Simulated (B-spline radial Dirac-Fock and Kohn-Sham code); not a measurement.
## What relativity does to the binding energies of Pa⁴⁰⁺

System: protactinium as Pa⁴⁰⁺, [Kr] 4d10 4f5.

Both columns are ΔSCF binding energies of the configuration average from a radial B-spline solver: non-relativistic Hartree-Fock with a point nucleus, and Dirac-Fock with a finite nucleus and the Coulomb interaction alone, averaged over the two j levels with weights 2j+1.

| shell | Hartree-Fock (eV) | Dirac-Fock (eV) | shift (eV) | shift (%) |
| --- | --- | --- | --- | --- |
| 1s | 100394.9 | 114943.1 | +14548.24 | +14.49 |
| 2s | 18829.4 | 22845.6 | +4016.16 | +21.33 |
| 2p | 18237.1 | 19629.1 | +1392.04 | +7.63 |
| 3s | 5943.0 | 6997.9 | +1054.96 | +17.75 |
| 3p | 5658.0 | 6072.8 | +414.80 | +7.33 |
| 3d | 5134.6 | 5122.4 | -12.16 | -0.24 |
| 4s | 2530.7 | 2860.5 | +329.75 | +13.03 |
| 4p | 2397.0 | 2531.7 | +134.65 | +5.62 |
| 4d | 2151.7 | 2159.0 | +7.34 | +0.34 |
| 4f | 1847.2 | 1824.2 | -23.02 | -1.25 |

Relativity binds 1s, 2s, 2p, 3s, 3p, 4s, 4p, 4d more strongly, among those listed most of all 2s in relative terms, and 3d, 4f more weakly, because the contracted s and p shells screen the nucleus better.

Values without a named source are computed, but for edge energies of neutral atoms, which are taken from tables.
